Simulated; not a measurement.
An input meant for Al2P2 (charge 0, singlet; with a point charge).

```yaml
crystal:
  periodic: [false, false, false]
  atoms:
    - {symbol: Al, position_ang: [0.231097, 1.858568, -1.330952]}
    - {symbol: Al, position_ang: [-0.231349, -1.858193, 1.331385]}
    - {symbol: P, position_ang: [-0.526316, -0.476159, -0.756161]}
    - {symbol: P, position_ang: [0.526567, 0.475783, 0.755729]}
basis:
  gaussian: {orbitals: def2-mTZVP, point_charges: [{charge: -1.00, position_ang: [3.981, -0.196, -0.489]}]}
hamiltonian: {xc: {name: TPSS}, dispersion: d4}
```

```sh
$ dft run in.yaml --threads 4 --pin off --events-out ev --progress --plain --max-ram 3916MiB
```

It prints (some lines left out):

```
Error: YAML parse error: error: line 10 column 19: hamiltonian.xc: no functional is named "TPSS"; the names, which are not case-sensitive, are SVWN5, SPW92, PBE, PBE0, PBEsol, revPBE, revPBE0, RPBE, rPW86-PBE, HSE06, wPBEh, LC-wPBE, HISS, HF, BLYP, B3LYP, B3LYP5, BHLYP, CAM-B3LYP, r2SCAN, r2SCANh, r2SCAN0, r2SCAN50, B97, wB97, wB97X, wB97X-V, B97M-V, wB97M-V, B2PLYP, B2GP-PLYP, PBE0-DH, PBE-QIDH
 8 | basis:
 9 |   gaussian: {orbitals: def2-mTZVP, point_charges: [{charge: -1.00, position_ang: [3…
10 | hamiltonian: {xc: {name: TPSS}, dispersion: d4}
```

In this input the method's name isn't one that the program takes here. The program refused the input.

Timing: the calculation behind this (4 atoms in its input) lasted 0.05 s of wall time on 4 threads of Intel Xeon 6975P-C. The host was shared with other jobs. The program was a development build.
